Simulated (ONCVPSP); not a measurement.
# Building the ONCV potential for vanadium (V) (LDA (Perdew-Zunger), scalar-relativistic).

Input for ONCVPSP 4.0.1:

```
# ATOM AND REFERENCE CONFIGURATION
# atsym  z   nc   nv     iexc    psfile
  V 23.00    3    5        3      upf
#
#   n    l    f
    1    0    2.00
    2    0    2.00
    2    1    6.00
    3    0    2.00
    3    1    6.00
    3    2    3.00
    4    0    1.00
    4    1    1.00
#
# PSEUDOPOTENTIAL AND OPTIMIZATION
# lmax
    3
#
#   l,   rc,      ep,       ncon, nbas, qcut
    0    1.60    0.00    4    7    8.80
    1    1.75    0.00    4    7    7.00
    2    1.35    0.00    3    7   11.60
    3    1.80    0.34    4    7    5.50
#
# LOCAL POTENTIAL
# lloc, lpopt,  rc(5),   dvloc0
    4    5    0.90    0.00
#
# VANDERBILT-KLEINMAN-BYLANDER PROJECTORs
# l, nproj, debl
    0    2    1.10
    1    2    1.40
    2    2    1.20
    3    3    1.00
#
# MODEL CORE CHARGE
# icmod, fcfact, rcfact
    0    0.00    0.00
#
# LOG DERIVATIVE ANALYSIS
# epsh1, epsh2, depsh
   -4.00    5.00    0.02
#
# OUTPUT GRID
# rlmax, drl
    6.00    0.01
#
# TEST CONFIGURATIONS
# ncnf
    4
# nvcnf
#   n    l    f
    5
    3    0    2.00
    3    1    6.00
    3    2    3.00
    4    0    2.00
    4    1    0.00
#
    5
    3    0    2.00
    3    1    6.00
    3    2    3.00
    4    0    1.00
    4    1    0.00
#
    5
    3    0    2.00
    3    1    6.00
    3    2    3.00
    4    0    0.00
    4    1    0.00
#
    5
    3    0    2.00
    3    1    6.00
    3    2    2.00
    4    0    0.00
    4    1    0.00
#
```

Command:

```bash
oncvpsp.x < V.dat > V.out
```

The program printed (shortened: citation, most of the input echo, consistency checks and plot data are left out):

```
ONCVPSP  (Optimized Norm-Conservinng Vanderbilt PSeudopotential)
scalar-relativistic version 4.0.1

#   n    l    f        energy (Ha)
    1    0    2.00    -1.9670452E+02
    2    0    2.00    -2.2139783E+01
    2    1    6.00    -1.8529199E+01
    3    0    2.00    -2.6182603E+00
    3    1    6.00    -1.6674182E+00
    3    2    3.00    -2.4675040E-01
    4    0    1.00    -2.0952112E-01
    4    1    1.00    -8.0842206E-02

Reference configufation results
  iterations    25
  all-electron total energy (Ha)   -9.46933064D+02

Begin loop to  construct optimized pseudo wave functions
and semi-local pseudopoentials for all angular momenta

Calculating optimized projector #   1

 for l=   0

    Fraction of norm inside rc  0.948795
    Optimizing pswf for qcut=   8.79 a_B^-1,  ecut=  38.61 Ha
    Residual kinetic energy error=  1.17D-07 Ha

    Energy error per electron        Cutoff
         Ha          eV             Ha
         0.01000     0.27211       14.90
         0.00100     0.02721       22.04
         0.00010     0.00272       27.33
         0.00001     0.00027       31.41

Calculating optimized projector #   2

 for l=   0

    Fraction of norm inside rc  0.052630
    Optimizing pswf for qcut=   8.79 a_B^-1,  ecut=  38.61 Ha
    Residual kinetic energy error=  1.11D-07 Ha

    Energy error per electron        Cutoff
         Ha          eV             Ha
         0.01000     0.27211        5.49
         0.00100     0.02721       19.03
         0.00010     0.00272       25.99
         0.00001     0.00027       31.09

Calculating optimized projector #   1

 for l=   1

    Fraction of norm inside rc  0.943188
    Optimizing pswf for qcut=   7.01 a_B^-1,  ecut=  24.56 Ha
    Residual kinetic energy error=  2.46D-05 Ha

    Energy error per electron        Cutoff
         Ha          eV             Ha
         0.01000     0.27211       15.64
         0.00100     0.02721       19.46
         0.00010     0.00272       22.68
         0.00001     0.00027       33.59

Calculating optimized projector #   2

 for l=   1

    Fraction of norm inside rc  0.028466
    Optimizing pswf for qcut=   7.01 a_B^-1,  ecut=  24.56 Ha
    Residual kinetic energy error=  4.06D-06 Ha

    Energy error per electron        Cutoff
         Ha          eV             Ha
         0.01000     0.27211       10.29
         0.00100     0.02721       15.59
         0.00010     0.00272       19.83
         0.00001     0.00027       23.27

   Wellstate for l =  2  n =  4
     eigenvalue =   0.9532
     asymptotic potential =   1.4532
     half-point radius =  3.0074

Calculating optimized projector #   1

 for l=   2

    Fraction of norm inside rc  0.568949
    Optimizing pswf for qcut=  11.60 a_B^-1,  ecut=  67.28 Ha
    Residual kinetic energy error=  6.12D-07 Ha

    Energy error per electron        Cutoff
         Ha          eV             Ha
         0.01000     0.27211       39.02
         0.00100     0.02721       48.03
         0.00010     0.00272       55.24
         0.00001     0.00027       60.77

Calculating optimized projector #   2

 for l=   2

    Fraction of norm inside rc  0.160864
    Optimizing pswf for qcut=  11.60 a_B^-1,  ecut=  67.28 Ha
    Residual kinetic energy error=  9.99D-07 Ha

    Energy error per electron        Cutoff
         Ha          eV             Ha
         0.01000     0.27211       38.69
         0.00100     0.02721       48.57
         0.00010     0.00272       56.18
         0.00001     0.00027       62.03

   Wellstate for l =  3  n =  4
     eigenvalue =   0.3400
     asymptotic potential =   0.8400
     half-point radius =  7.6931

   Wellstate for l =  3  n =  5
     eigenvalue =   1.3400
     asymptotic potential =   1.8400
     half-point radius =  4.9439

   Wellstate for l =  3  n =  6
     eigenvalue =   2.3400
     asymptotic potential =   2.8400
     half-point radius =  4.7919

Calculating optimized projector #   1

 for l=   3

    Fraction of norm inside rc  0.004036
    Optimizing pswf for qcut=   5.51 a_B^-1,  ecut=  15.16 Ha
    Residual kinetic energy error=  8.34D-06 Ha

    Energy error per electron        Cutoff
         Ha          eV             Ha
         0.01000     0.27211        1.43
         0.00100     0.02721        4.08
         0.00010     0.00272        9.33
         0.00001     0.00027       14.73

Calculating optimized projector #   2

 for l=   3

    Fraction of norm inside rc  0.087898
    Optimizing pswf for qcut=   5.51 a_B^-1,  ecut=  15.16 Ha
    Residual kinetic energy error=  5.45D-04 Ha

    Energy error per electron        Cutoff
         Ha          eV             Ha
         0.01000     0.27211        8.12
         0.00100     0.02721       13.77
         0.00010     0.00272       19.00
         0.00001     0.00027       36.15

Calculating optimized projector #   3

 for l=   3

    Fraction of norm inside rc  0.140853
    Optimizing pswf for qcut=   5.51 a_B^-1,  ecut=  15.16 Ha
    Residual kinetic energy error=  3.10D-03 Ha

    Energy error per electron        Cutoff
         Ha          eV             Ha
         0.01000     0.27211       12.17
         0.00100     0.02721       17.76
         0.00010     0.00272       46.76
         0.00001     0.00027       64.43

Construct Vanderbilt / Kleinmman-Bylander projectors

B matrix Hermiticity error, ll=   0
   1   2    1.7948E-04

  Orthonormal projector coefficients  1.2722E+01  1.9321E+00

B matrix Hermiticity error, ll=   1
   1   2    7.4895E-05

  Orthonormal projector coefficients  4.5126E+00 -3.8722E+00

B matrix Hermiticity error, ll=   2
   1   2    1.1272E-04

  Orthonormal projector coefficients -4.9412E+00 -1.5359E+00

B matrix Hermiticity error, ll=   3
   1   2    2.0341E-06
   1   3   -6.3670E-06
   2   3    1.8635E-05

  Orthonormal projector coefficients -6.3862E+01 -7.4247E+00 -1.9130E+00

Pseudoatom total energy  -71.031654

Diagnostic tests using Vanderbilt-Kleinman-Bylander pseudopotentials
  1 or more projectors used as specified by nproj input data

   l    rcore       rmatch      e in        delta e   norm test  slope test

   0   1.6064161   1.6551903  -2.6182603   0.0000018   1.0001308   1.0001216
   0   1.6064161   1.6551903  -0.2095211   0.0000029   1.0000298   1.0000244

   1   1.7572265   1.8105797  -1.6674182  -0.0000087   1.0001328   1.0001299
   1   1.7572265   1.8105797  -0.0808422   0.0000014   1.0000213   1.0000261

   2   1.3505684   1.3915746  -0.2467504  -0.0000083   1.0000615   1.0000295
   2   1.3505684   1.3915746   0.9532496  -0.0000031   1.0002031   1.0002031

   3   1.8105797   1.8655528   0.3400000   0.0000171   1.0000392   1.0000392
   3   1.8105797   1.8655528   1.3400000   0.0000303   1.0000656   1.0000656
   3   1.8105797   1.8655528   2.3400000   0.0000328   1.0001135   1.0001135

 Testing for bound ghosts
   n   l    E NL Schr. Eq   E Basis Diag.   E Cutoff

   1   0       -2.618258       -2.618255     73.67
   2   0       -0.209518       -0.134382     73.67

   2   1       -1.667427       -1.667423     72.55
   3   1       -0.080841        0.025641     72.55

   3   2       -0.246759       -0.234142    141.25

       3                      -20.949808    117.20  WARNING - GHOST(-)

 Testing for highly-localized positive-energy ghosts
       l    <radius>/rc     E Basis Diag.   E Cutoff

Test configuration 0

   n   l     f        eae           eps        diff
   1   0  2.0000 -196.70451542
   2   0  2.0000  -22.13978278
   2   1  6.0000  -18.52919946
   3   0  2.0000   -2.61826027   -2.61825843    1.84D-06
   3   1  6.0000   -1.66741821   -1.66742693   -8.72D-06
   3   2  3.0000   -0.24675040   -0.24675865   -8.25D-06
   4   0  1.0000   -0.20952112   -0.20951820    2.92D-06
   4   1  1.0000   -0.08084221   -0.08084079    1.42D-06

    Total energies and differences
      AE_ref= -9.46933064D+02  AE_tst= -9.46933064D+02  dif=  0.00D+00
      PS_ref= -7.10316537D+01  PS_tst= -7.10316537D+01  dif= -2.56D-13
      PSP excitation error=  2.56D-13

Test configuration 1

   n   l     f        eae           eps        diff
   1   0  2.0000 -196.65188441
   2   0  2.0000  -22.08950677
   2   1  6.0000  -18.47882682
   3   0  2.0000   -2.56610562   -2.56596566    1.40D-04
   3   1  6.0000   -1.61530065   -1.61517780    1.23D-04
   3   2  3.0000   -0.19771537   -0.19763404    8.13D-05
   4   0  2.0000   -0.17833988   -0.17835080   -1.09D-05

    Total energies and differences
      AE_ref= -9.46933064D+02  AE_tst= -9.47058325D+02  dif= -1.25D-01
      PS_ref= -7.10316537D+01  PS_tst= -7.11569264D+01  dif= -1.25D-01
      PSP excitation error=  1.12D-05

Test configuration 2

   n   l     f        eae           eps        diff
   1   0  2.0000 -196.93740089
   2   0  2.0000  -22.36909328
   2   1  6.0000  -18.75893398
   3   0  2.0000   -2.84834492   -2.84824439    1.01D-04
   3   1  6.0000   -1.89769501   -1.89765533    3.97D-05
   3   2  3.0000   -0.47467879   -0.47473156   -5.28D-05
   4   0  1.0000   -0.41034379   -0.41032694    1.69D-05

    Total energies and differences
      AE_ref= -9.46933064D+02  AE_tst= -9.46766495D+02  dif=  1.67D-01
      PS_ref= -7.10316537D+01  PS_tst= -7.08650743D+01  dif=  1.67D-01
      PSP excitation error= -1.09D-05

Test configuration 3

   n   l     f        eae           eps        diff
   1   0  2.0000 -197.27289633
   2   0  2.0000  -22.69575357
   2   1  6.0000  -19.08636032
   3   0  2.0000   -3.17693991   -3.17705979   -1.20D-04
   3   1  6.0000   -2.22594167   -2.22608754   -1.46D-04
   3   2  3.0000   -0.79322808   -0.79353708   -3.09D-04

    Total energies and differences
      AE_ref= -9.46933064D+02  AE_tst= -9.46231963D+02  dif=  7.01D-01
      PS_ref= -7.10316537D+01  PS_tst= -7.03305427D+01  dif=  7.01D-01
      PSP excitation error= -1.01D-05

Test configuration 4

psatom: WARNING lschvkbb convergence error n,l,iter=   3   1   4
ea(ii),et,emin,emax -8.750157E-02 -9.625173E-02 -9.625173E-02 -9.625173E-02
run_config: WARNING for fully non-local PS atom, stg. 1
 WARNING no output for configuration 5
```

Note: ghosts flagged at negative energy: f at -570.1 eV; no localised positive-energy state flagged. A true bound ghost makes a file unfit for plane-wave use.

The run took about 3.8 s on one core of a shared server CPU.
